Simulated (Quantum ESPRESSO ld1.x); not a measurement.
Species: the americium ion Am+. Configuration: [Rn] 5f7 7p1 (not the ground configuration). Method: Dirac Kohn-Sham, LDA (Slater exchange, Perdew-Zunger correlation), spin-unpolarised, spherical densities, point nucleus; open shells fill j = l - 1/2 first; computed with ld1.x of Quantum ESPRESSO 7.5.

Normalised radial functions P(r) = r R(r) (large component), r in bohr:

| r | 5d5/2 | 7p1/2 |
|---|---|---|
| 0.0008675 | 0.0000 | 0.0035 |
| 0.001204 | 0.0000 | 0.0047 |
| 0.001672 | 0.0001 | 0.0063 |
| 0.002321 | 0.0002 | 0.0086 |
| 0.003222 | 0.0005 | 0.0119 |
| 0.004472 | 0.0012 | 0.0165 |
| 0.006208 | 0.0030 | 0.0228 |
| 0.008618 | 0.0073 | 0.0312 |
| 0.01196 | 0.0172 | 0.0412 |
| 0.01661 | 0.0388 | 0.0507 |
| 0.02305 | 0.0829 | 0.0549 |
| 0.032 | 0.1639 | 0.0457 |
| 0.04443 | 0.2904 | 0.0150 |
| 0.06167 | 0.4375 | -0.0343 |
| 0.08562 | 0.5079 | -0.0734 |
| 0.1189 | 0.3382 | -0.0534 |
| 0.165 | -0.1422 | 0.0371 |
| 0.229 | -0.6456 | 0.1052 |
| 0.3179 | -0.5896 | 0.0304 |
| 0.4414 | 0.2140 | -0.1234 |
| 0.6127 | 1.0877 | -0.1192 |
| 0.8505 | 1.2285 | 0.0948 |
| 1.181 | 0.7386 | 0.2501 |
| 1.639 | 0.2551 | 0.1252 |
| 2.275 | 0.0480 | -0.2002 |
| 3.159 | 0.0043 | -0.4791 |
| 4.385 | 0.0001 | -0.5277 |
| 6.087 | 0.0000 | -0.3488 |
| 8.45 | 0.0000 | -0.1280 |
| 11.73 | 0.0000 | -0.0224 |
| 16.28 | 0.0000 | -0.0015 |

5d5/2: eigenvalue -113.38 eV, 2 radial nodes at r = 0.152, 0.411 bohr, <r> = 0.838 bohr, 90 % of the charge inside 1.22 bohr. 7p1/2: eigenvalue -6.570 eV, 5 radial nodes at r = 0.0495, 0.147, 0.339, 0.749, 1.88 bohr, <r> = 4.51 bohr, 90 % of the charge inside 6.54 bohr.

The run behind this needed 1 s (wall time) on one thread (processor not recorded).
